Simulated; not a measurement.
All-electron atom: La III in [Kr] 4d10 5s2 5p4 5d3 (not the ground configuration).

All-electron calculation, Dirac Kohn-Sham, RPBE, spin-unpolarised, spherical densities, finite nucleus; open shells are shared between the two j in proportion to 2j + 1; Fermi nuclear charge, rms radius 4.855 fm. Program: a radial shooting solver on a logarithmic mesh with Libxc functionals.

Energy parts (hartree):
total: -8495.3521
kinetic: 9090.6934
electron-nucleus: -20631.9883
Hartree: 3249.6322
exchange-correlation: -203.6895

Orbitals (lengths in bohr, moments of r in powers of bohr; <r^-3> diverges for s and p1/2; r(max) is where P^2 peaks):
| orbital | occ. | eigenvalue (hartree) | <r^-3> | r(max) | <r^2> | small-component weight |
|---|---|---|---|---|---|---|
| 1s1/2 | 2 | -1423.537 | - | 0.01607 | 0.0008537 | 4.44e-02 |
| 2s1/2 | 2 | -227.0930 | - | 0.09108 | 0.01356 | 9.62e-03 |
| 2p1/2 | 2 | -214.1991 | - | 0.06951 | 0.009960 | 9.65e-03 |
| 2p3/2 | 4 | -199.0177 | 6681 | 0.07467 | 0.01123 | 9.09e-03 |
| 3s1/2 | 2 | -49.10464 | - | 0.2606 | 0.09280 | 2.93e-03 |
| 3p1/2 | 2 | -43.67010 | - | 0.2473 | 0.08766 | 2.87e-03 |
| 3p3/2 | 4 | -40.71066 | 1336 | 0.2585 | 0.09529 | 2.71e-03 |
| 3d3/2 | 4 | -31.19842 | 218.0 | 0.2083 | 0.07843 | 2.59e-03 |
| 3d5/2 | 6 | -30.56533 | 199.0 | 0.2115 | 0.08061 | 2.55e-03 |
| 4s1/2 | 2 | -10.44901 | - | 0.6087 | 0.4824 | 8.95e-04 |
| 4p1/2 | 2 | -8.44837 | - | 0.6192 | 0.5167 | 8.31e-04 |
| 4p3/2 | 4 | -7.81890 | 285.3 | 0.6432 | 0.5582 | 7.82e-04 |
| 4d3/2 | 4 | -4.53788 | 38.50 | 0.6672 | 0.6695 | 6.42e-04 |
| 4d5/2 | 6 | -4.42824 | 34.84 | 0.6751 | 0.6861 | 6.29e-04 |
| 5s1/2 | 2 | -2.02303 | - | 1.400 | 2.640 | 2.06e-04 |
| 5p1/2 | 1.33333 | -1.46628 | - | 1.526 | 3.271 | 1.68e-04 |
| 5p3/2 | 2.66667 | -1.36805 | 44.35 | 1.587 | 3.546 | 1.56e-04 |
| 4f5/2 | 0 | -0.79618 | 3.981 | 0.7345 | 1.519 | 3.27e-04 |
| 4f7/2 | 0 | -0.78524 | 3.884 | 0.7389 | 1.544 | 3.23e-04 |
| 5d3/2 | 1.2 | -0.61990 | 3.723 | 2.033 | 6.745 | 8.58e-05 |
| 5d5/2 | 1.8 | -0.60944 | 3.358 | 2.059 | 6.923 | 8.38e-05 |
| 6s1/2 | 0 | -0.53103 | - | 3.328 | 14.89 | 4.31e-05 |
| 6p1/2 | 0 | -0.40306 | - | 3.931 | 20.27 | 3.16e-05 |
| 6p3/2 | 0 | -0.38793 | 6.884 | 4.086 | 21.60 | 2.98e-05 |

The highest occupied level is 5d5/2 at -16.584 eV. The configuration is held as typed, so some empty levels lie below it. The density falls to 0.001 e/bohr^3 at r = 4.20 bohr.

Run time: the run behind this needed 0.14 s on one thread (processor not recorded).
